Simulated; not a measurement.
**Relative stability**

The two ends of one reaction step of CH₆FNOSi, singlet (PBE0-D4/def2-TZVP).

A:

```
11
angstrom
H -1.6998 -1.3131 -0.8298
Si 0.3543 -0.8737 -1.1017
C 0.1542 0.4040 0.3337
N 0.8972 1.4770 0.4931
O -0.8220 0.3204 1.1981
H -1.4555 -0.3799 0.9115
F -2.3906 -1.3430 -0.1298
H 1.5287 -0.1941 -1.7618
H 1.0569 -1.8719 -0.2147
H 1.7054 1.6027 -0.0899
H 0.6711 2.1717 1.1914
```

B:

```
11
angstrom
H -0.8058 -0.8526 -1.8638
Si 0.2891 -0.8550 -0.8737
C -0.0037 0.5536 0.4267
N 0.9219 1.5228 0.4719
O -0.9768 0.5812 1.1816
H -1.8312 -0.6454 0.8868
F -2.1613 -1.4696 0.5048
H 1.5655 -0.4806 -1.5508
H 0.4680 -2.1444 -0.1774
H 1.7194 1.5115 -0.1379
H 0.8149 2.2785 1.1321
```

Computed with an electronic-structure code (basis: def2-TZVPP); correlated methods freeze the cores. B3LYP uses VWN-RPA correlation.

(1) Which structure is lower at CCSD(T), and by how much? (Judge from chemistry; the value comes from the calculation.)

The T1 diagnostic stays at or below 0.016.

## Answers

(1) The calculation gives: B, by 1.499 eV (electronic energy, against the other). By their contacts, A is a complex of CH₅NOSi ([NH2][C]([OH])[SiH2]) + HF and B is a complex of CH₅NOSi ([NH2][C]([O])[SiH3]) + HF.

All methods give the same order:

| method | E(B) − E(A) (eV) |
| --- | --- |
| SPW92 | -1.042 |
| PBE-D4 | -1.210 |
| BLYP-D4 | -1.339 |
| r2SCAN-D4 | -1.362 |
| B97M-V | -1.319 |
| PBE0-D4 | -1.307 |
| B3LYP-D4 | -1.411 |
| r2SCAN0-D4 | -1.405 |
| BHLYP-D4 | -1.524 |
| CAM-B3LYP-D4 | -1.477 |
| wB97X-V | -1.516 |
| wB97M-V | -1.403 |
| B2PLYP | -1.518 |
| PBE-QIDH | -1.477 |
| RPA on PBE | -1.518 |
| HF | -1.737 |
| MP2 | -1.621 |
| CCSD | -1.534 |
| CCSD(T) | -1.499 |

Labels in which every atom is bracketed show which atoms are joined, not bond orders.

For scale, one of the runs: CCSD(T)/def2-TZVPP, 250 basis functions, launched by `dft run in.yaml --threads 8 --pin off --events-out ev --progress --plain --max-ram 19148MiB`. Hardware: 8 CPU threads of an AMD EPYC 9R45, shared host. Wall time 24 s; peak host memory 5.6 GiB.
